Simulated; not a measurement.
Reaction (cleavage of the Si–B bond): `CB[SiH2]SC` + `O[SiH3]` → `CS[SiH2]O[SiH3]` + `BC`

Program: an electronic-structure code. Geometries: PBE0-D4/def2-TZVP. ΔE: electronic, gas phase. CCSD(T)/CBS is the MP2 limit (def2-TZVPP, def2-QZVPP) plus CCSD(T) − MP2 in def2-TZVPP, frozen cores. This one scheme is used for every species. Each species was taken in one conformer, which may not be the lowest.

| species | CCSD(T)/def2-TZVPP energy (Eh) |
| --- | --- |
| `CB[SiH2]SC` | -793.05200 |
| `O[SiH3]` | -366.62321 |
| `CS[SiH2]O[SiH3]` | -1093.92811 |
| `BC` | -65.79756 |

**Question.** Work out ΔE.

**Answer.** ΔE = (-1093.92811) + (-65.79756) − (-793.05200) − (-366.62321) = -0.05046 Eh = -1.37 eV. CCSD(T)/CBS gives -1.38 eV.

Largest T1 diagnostic among the species: 0.011.

In def2-TZVPP, CCSD(T) changes the Hartree–Fock value by +0.23 eV (the triples alone add +0.03 eV) and MP2 changes it by +0.16 eV. The D4 term adds −0.04 eV with B3LYP and −0.03 eV with PBE0; it sums over pairs of atoms, weighted by their polarisabilities, and B3LYP, whose exchange is more repulsive, gets the larger term.

B3LYP here is the variant with VWN-RPA as its local correlation; programs differ in this.

Wall times of runs on species here (6 to 14 atoms): PBE0-D4/def2-TZVPP single point (4 runs), 1 to 4.9 s each; CCSD(T)/def2-TZVPP single point (4 runs), 5.5 s to 7.3 min each. They ran on 2 to 4 threads of Arm Neoverse V1 (where recorded). Some hosts were shared with other jobs. The program was a development build.
